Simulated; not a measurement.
Input:

Input:
```yaml
crystal:
  periodic: [false, false, false]
  atoms:
    - {symbol: Mg, position_ang: [0.76862717, 0.74646260, 1.00834911]}
    - {symbol: Cl, position_ang: [0.69058726, -0.01949835, -1.26968230]}
    - {symbol: Cl, position_ang: [-1.23314762, -0.50741643, 0.55790645]}
basis:
  gaussian:
    orbitals: def2-TZVPP
hamiltonian:
  xc: pbe
magnetization: {spin_polarized: true, initial_magnetization: 2}
correlation: {method: rpa, electrons: outside_noble_gas}
```

Which total energy does the run end on?

-1119.30901 Eh (RPA@PBE/def2-TZVPP), for triplet MgCl2 at this bent geometry (unrestricted reference, ⟨S²⟩ = 2.002). This is an excited state: the molecule's ground state is a linear singlet. The basis has 116 functions.
